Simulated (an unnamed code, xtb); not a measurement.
Final energies of Si(Ph)(OMe)3, multiplicity 1 in kcal/mol relative to the start "seesaw, trans C/O", each level at its own relaxed geometry (xtb for GFN2-xTB, else the unnamed code in def2-SVP; the unnamed code runs restricted). A star marks a level that ends at another structure (bonds, symmetry or shape) than B3LYP (VWN5). An optimiser finds the nearest stationary point, so a lower structure may exist.

The structure taken as zero, at B3LYP (VWN5)/def2-SVP:

```xyz
27

C     -1.0182     2.6114    -1.3870
O     -1.0897     1.2108    -1.5230
Si    -0.0541     0.0734    -0.9119
O      1.4670     0.6573    -1.2495
C      2.6990     0.0228    -0.9877
O     -0.4070    -1.3474    -1.6790
C     -0.7022    -1.5135    -3.0511
C     -0.2406    -0.2494     0.9171
C     -0.9989    -1.3358     1.3956
C     -1.1592    -1.5520     2.7673
C     -0.5610    -0.6856     3.6885
C      0.2009     0.3954     3.2338
C      0.3610     0.6076     1.8609
H     -0.0166     2.9969    -1.6484
H     -1.7567     3.0708    -2.0641
H     -1.2564     2.9334    -0.3557
H      2.8450    -0.1703     0.0913
H      3.5149     0.6787    -1.3322
H      2.7851    -0.9419    -1.5206
H     -1.1247    -2.5201    -3.2010
H     -1.4351    -0.7664    -3.4017
H      0.2067    -1.4255    -3.6741
H     -1.4626    -2.0202     0.6804
H     -1.7514    -2.4012     3.1201
H     -0.6868    -0.8543     4.7618
H      0.6740     1.0726     3.9506
H      0.9678     1.4525     1.5196
```
Charge 0, spin multiplicity 1.

Some of these ends are very flat (a mode under 20 cm⁻¹), so their symmetry is not resolved and earns no star.

```csv
start,ends at B3LYP (VWN5) as,GFN2-xTB,PBE,B3LYP (VWN5)
"seesaw, trans C/O","same bonds, tetrahedral (C1)",0.0,0.0,0.0
ligands placed rigidly round Si3: seesaw,"same bonds, tetrahedral (C1); against the zero: nearly the same geometry",1.5,0.0,0.0
tetrahedral,"same bonds, tetrahedral (C1); against the zero: another conformation, C–O–Si–C torsions 50/55/178° against 59/76/164°",1.4*,0.9,1.1
```

* tetrahedral, GFN2-xTB: same bonds, four-coordinate with largest angles of 116° and 114° (C1); against B3LYP (VWN5): O–Si 1.61/1.62/1.64 against 1.66 Å; C–O–Si–C torsions 54/60/68° against 50/55/178°.

tetrahedral at B3LYP (VWN5): On the way the run lingered on a plateau 2.32 kcal/mol above its end.
